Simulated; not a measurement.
Coulomb parameter of the 5f shell of neutral fermium in the model configuration [Rn] 5f11 7s2 7p1, as a second difference U = [E(n + 0.25) + E(n - 0.25) - 2 E(n)] / (0.25)^2 with all orbitals relaxed. "Bare": the charge of the atom changes with n. "Screened": the 7p shell takes up the change at fixed total charge, which measures U(5f,5f) + U(7p,7p) - 2 U(5f,7p). Calculated with a radial shooting solver on a logarithmic mesh with Libxc functionals: Dirac Kohn-Sham, PBE, spin-unpolarised, spherical densities, point nucleus; open shells are shared between the two j in proportion to 2j + 1.

start: configuration [Rn] 5f11 7s2 7p1; E - E(n) (eV) 0.000
bare +0.25: configuration [Rn] 5f11.25 7s2 7p1; E - E(n) (eV) -2.648
bare -0.25: configuration [Rn] 5f10.75 7s2 7p1; E - E(n) (eV) 3.403
screened +0.25: configuration [Rn] 5f11.25 7s2 7p0.75; E - E(n) (eV) -2.313
screened -0.25: configuration [Rn] 5f10.75 7s2 7p1.25; E - E(n) (eV) 2.717

U(bare) = 12.080 eV, U(screened by 7p) = 6.451 eV, against the Slater integral F0(5f,5f) = 22.768 eV with frozen orbitals. The step up makes a negative ion, whose loosely bound charge lowers the bare value.

Run times: 5 timed runs behind this needed 0.31 to 0.33 s of wall time each (median 0.32 s), on one thread (processor not recorded).
